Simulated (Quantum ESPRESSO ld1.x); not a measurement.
The numbers below are computed, except where a source is named.
Question: The mean radii <r> (bohr) of the occupied orbitals of an atom or ion are listed with their occupations. Code: ld1.x of Quantum ESPRESSO 7.5. Model: Dirac Kohn-Sham, BLYP, spin-unpolarised, spherical densities, point nucleus.

orbital     occ.      <r>
1s1/2          2  0.01553
2s1/2          2  0.06456
2p1/2          2  0.05284
2p3/2          4  0.06197
3s1/2          2   0.1656
3p1/2          2   0.1561
3p3/2          4   0.1717
3d3/2          4   0.1485
3d5/2          6   0.1532
4s1/2          2   0.3310
4p1/2    1.33333   0.3262
4p3/2    2.66667   0.3487

Name the element and its charge. Open shells, if any, are shared by 2j + 1.

Answer: Z = 84, polonium, charge +50: Po50+ in [Ar] 3d10 4s2 4p4. The 1s radius gives Z: for a bare nucleus <r> = (2 gamma + 1)/(2Z) with gamma = sqrt(1 - (Z/c)^2), 0.01536 bohr for Z = 84, and screening makes it slightly larger (0.01553 here). The occupations add up to 34, and the charge is Z minus that.

Cost: the calculation behind this took 1.1 s (wall time) on one thread (processor not recorded).
